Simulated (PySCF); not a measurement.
These 2 structures share the formula C8H11BO. Method: PySCF 2.14.0, PBE0-D3(BJ)/def2-SVP geometry optimisation, gas phase. Energies are electronic, without zero-point or thermal terms, for one conformer each. No frequencies were run at this level. Point groups hold within 0.08 Å.

Question: Order them by energy at this level, lowest first, and give relative energies in kcal/mol.
A. `[CH3:1][O:2][C:3]1=[CH:4][CH:5]=[CH:6][CH:7]=[CH:8][B:9]1[CH3:10]` with C1–O2–C3–C4 0°
B. `[CH3:1][B:2]([CH3:3])[c:4]1[cH:5][cH:6][c:7]([OH:8])[cH:9][cH:10]1` with C6–C7–O8–H 0°

Answer: B (0.0), A (31.7).

As drawn, the lower has an O–H bond, which the higher lacks.

```
          SMILES      E (Eh)  E rel (kcal/mol)  dipole (D)  point group       A, B, C (MHz)
CB(C)c1ccc(O)cc1  -410.80321               0.0        1.70            –  3292, 738.6, 607.8
 COC1=CC=CC=CB1C  -410.75267              31.7        2.47      near Cs   1915, 1141, 721.7
```

Run times: of two timed runs behind this (PBE0-D3(BJ)/def2-SVP geometry optimisation; inputs of 21 atoms), the shorter needed 3.4 min of wall time and the longer 11 min, on one thread of Arm Neoverse V2 (where recorded). Some hosts were shared with other jobs, which can slow a run.
